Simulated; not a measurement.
Fm III, configuration [Rn] 5f12.

All-electron calculation, Dirac Kohn-Sham, PBE, spin-unpolarised, spherical densities, finite nucleus; open shells fill j = l - 1/2 first; Fermi nuclear charge, rms radius 5.89 fm (estimated from 0.836 A^(1/3) + 0.57 fm). Program: a radial shooting solver on a logarithmic mesh with Libxc functionals.

Energy parts (eV):
total: -949146.94
kinetic: 1221520.17
electron-nucleus: -2503945.00
Hartree: 348532.58
exchange-correlation: -15254.69

Orbitals (lengths in bohr, moments of r in powers of bohr):
| orbital | occ. | eigenvalue (eV) | <1/r> | small-component weight |
|---|---|---|---|---|
| 1s1/2 | 2 | -142151.3 | 143.4 | 1.55e-01 |
| 2s1/2 | 2 | -27439.89 | 37.02 | 3.72e-02 |
| 2p1/2 | 2 | -26579.98 | 37.10 | 3.75e-02 |
| 2p3/2 | 4 | -20733.79 | 25.12 | 3.05e-02 |
| 3s1/2 | 2 | -7114.979 | 13.32 | 1.29e-02 |
| 3p1/2 | 2 | -6711.967 | 13.26 | 1.29e-02 |
| 3p3/2 | 4 | -5335.798 | 10.07 | 1.08e-02 |
| 3d3/2 | 4 | -4700.320 | 9.977 | 1.07e-02 |
| 3d5/2 | 6 | -4435.873 | 9.396 | 1.03e-02 |
| 4s1/2 | 2 | -1906.260 | 5.717 | 4.85e-03 |
| 4p1/2 | 2 | -1717.910 | 5.613 | 4.75e-03 |
| 4p3/2 | 4 | -1344.355 | 4.524 | 3.95e-03 |
| 4d3/2 | 4 | -1046.633 | 4.352 | 3.74e-03 |
| 4d5/2 | 6 | -980.3030 | 4.147 | 3.55e-03 |
| 4f5/2 | 6 | -587.9808 | 3.908 | 3.21e-03 |
| 4f7/2 | 8 | -569.5593 | 3.832 | 3.13e-03 |
| 5s1/2 | 2 | -447.7130 | 2.595 | 1.68e-03 |
| 5p1/2 | 2 | -369.7368 | 2.484 | 1.58e-03 |
| 5p3/2 | 4 | -273.0947 | 2.066 | 1.28e-03 |
| 5d3/2 | 4 | -158.8676 | 1.846 | 1.06e-03 |
| 5d5/2 | 6 | -144.5859 | 1.763 | 9.90e-04 |
| 5f5/2 | 6 | -20.4909 | 1.232 | 5.22e-04 |
| 5f7/2 | 6 | -18.5271 | 1.190 | 4.92e-04 |
| 6s1/2 | 2 | -74.0989 | 1.073 | 4.02e-04 |
| 6p1/2 | 2 | -50.9911 | 0.9509 | 3.21e-04 |
| 6p3/2 | 4 | -36.3009 | 0.7681 | 2.20e-04 |

The highest occupied level is 5f7/2 at -18.527 eV. The electron density at the nucleus is 1.218e+07 e/bohr^3.

Run time: the run behind this needed 0.15 s of wall time on one thread (processor not recorded).
